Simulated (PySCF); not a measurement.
How methods differ on the ionisation energy of Rn(2+)

Rn(2+) [Xe] 4f14 5d10 6s2 6p4 (3P) → Rn(3+) [Xe] 4f14 5d10 6s2 6p3 (4S), as a difference of total energies. Computed with PySCF 2.14 in x2c-TZVPPall with one added diffuse shell each of s, p, d, f type (12s8p7d4f, 99 functions), with scalar relativity by spin-free X2C-1e. Correlated levels: valence and next inner shell: [Kr] 4d10 4f14 frozen. The calculations carry no spin-orbit coupling.

```json
{"method": "UHF", "ionisation energy (eV)": "27.549"}
{"method": "MP2 (valence and next inner shell)", "ionisation energy (eV)": "28.343"}
{"method": "SCS-MP2 (valence and next inner shell)", "ionisation energy (eV)": "28.335"}
{"method": "CCSD (valence and next inner shell)", "ionisation energy (eV)": "28.390"}
{"method": "CCSD(T) (valence and next inner shell)", "ionisation energy (eV)": "28.427"}
```

How much does correlation contribute at CCSD(T) (valence and next inner shell)?

28.427 − (27.549) = 0.878 eV, measured against UHF.

Spin-orbit coupling is strong in these open shells (close to jj coupling). The scalar numbers leave it out and a first-order estimate fails, so it can dominate the gap to the real levels.

Errors of the correlated levels include the incompleteness of this basis and the frozen core.

For comparison: 29.4 ± 1 eV (semi-empirical (NIST evaluation); NIST Atomic Spectra Database, ionization energies).
